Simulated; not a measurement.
`C[O][GaH][SH]` and `C[O][Ga]([CH3])[SH]` differ in one atom or group.

PBE0-D4/def2-TZVP geometries, multiplicity 1. Each molecule was computed in one conformer, which needn't be the lowest.

Scalar relativity is left out up to krypton.

| property | `C[O][GaH][SH]` |
| --- | --- |
| HOMO energy (ωB97M-V/def2-TZVPP) / eV | -9.93 |
| ideal-gas entropy at 298 K and 1 bar (rigid rotor, harmonic PBE0-D4/def2-TZVP) / J/(mol·K) | 352 |
| HOMO–LUMO gap (PBE/def2-TZVPP) / eV | 4.71 |
| HOMO–LUMO gap (PBE0/def2-TZVPP) / eV | 6.79 |
| zero-point energy (PBE0-D4/def2-TZVP) / kJ/mol | 152.5 |
| HOMO energy (PBE0/def2-TZVPP) / eV | -7.71 |

Q: Give the same properties after the change, and the shifts. (Best estimate.)

A: The calculation gave: 
```json
{"property": "HOMO energy (ωB97M-V/def2-TZVPP) / eV", "`C[O][Ga]([CH3])[SH]`": "-9.57", "shift": "0.36"}
{"property": "ideal-gas entropy at 298 K and 1 bar (rigid rotor, harmonic PBE0-D4/def2-TZVP) / J/(mol·K)", "`C[O][Ga]([CH3])[SH]`": "404", "shift": "52"}
{"property": "HOMO–LUMO gap (PBE/def2-TZVPP) / eV", "`C[O][Ga]([CH3])[SH]`": "4.88", "shift": "0.17"}
{"property": "HOMO–LUMO gap (PBE0/def2-TZVPP) / eV", "`C[O][Ga]([CH3])[SH]`": "6.98", "shift": "0.19"}
{"property": "zero-point energy (PBE0-D4/def2-TZVP) / kJ/mol", "`C[O][Ga]([CH3])[SH]`": "228.4", "shift": "75.9"}
{"property": "HOMO energy (PBE0/def2-TZVPP) / eV", "`C[O][Ga]([CH3])[SH]`": "-7.35", "shift": "0.36"}
```

With PBE0 the HOMO rises by 0.36 eV and the LUMO rises by 0.54 eV, so the gap widens by about 0.18 eV. PBE moves the HOMO by 0.36 eV and ωB97M-V by 0.36 eV. The zero-point energy changes by 75.9 kJ/mol with +9 modes. Modes under 60 cm⁻¹, often nearly free rotors, make the harmonic entropy too high.

Positive LUMOs are unbound, so they and the gaps depend on the basis.

Wall-clock times of runs on species here (9 to 12 atoms): PBE0-D4/def2-TZVPP single point (2 runs), 3 to 18 s each on 2 to 4 threads, plus one NVIDIA H100 GPU for one of the runs; PBE0-D4/def2-TZVP vibrational analysis (2 runs), 2.3 to 3.4 min each on 2 to 4 threads, plus one NVIDIA H100 GPU for one of the runs. The processor wasn't recorded. Some GPUs were shared, so the times are rough. The program was a development build.
